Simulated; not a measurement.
A made-up structure of C$_{2}$H$_{2}$BS (charge -1), singlet:

```xyz
6
angstrom
B -1.3211 0.2083 -0.2562
C 1.2257 -0.4220 -0.4170
S -0.1681 -0.8946 0.8439
C 0.0553 0.3866 -0.6401
H 2.1331 -0.1414 0.1066
H -1.9613 0.9024 0.4002
```

It is relaxed with PBE-D4/def2-SVPD and then PBE0-D4/def2-TZVPD. Atoms count as bonded within 1.22 times the sum of their covalent radii (H–H: 0.88 Å). The end point is not checked to be a true minimum.

(1) Does its bonding change? (Judge from chemistry; the calculation decides.)

Answers

(1) The calculation gives: No: no bond forms or breaks.

Where it ends: The first stage lowers the energy by 0.59 eV in 11 steps. It ends as C₂H₂BS ([BH]1[C]2[CH][S]12), total charge -1:
B1  (-1.126, 0.510, 0.068)
C2  (1.193, -0.537, -0.505)
S3  (-0.055, -0.949, 0.902)
C4  (0.132, 0.365, -0.513)
H5  (2.096, -0.141, -0.009)
H6  (-2.276, 0.791, 0.093)
(Å)

Labels in which every atom is bracketed show which atoms are joined, not bond orders.

For scale, one of the runs: PBE0-D4/def2-TZVPD relaxation, 175 basis functions, launched by `dft run in.yaml --threads 2 --pin off --events-out ev --progress --plain --max-ram 4352MiB`. Hardware: 2 CPU threads of an Intel Xeon Platinum 8559C, shared host. Wall time about 23 s.
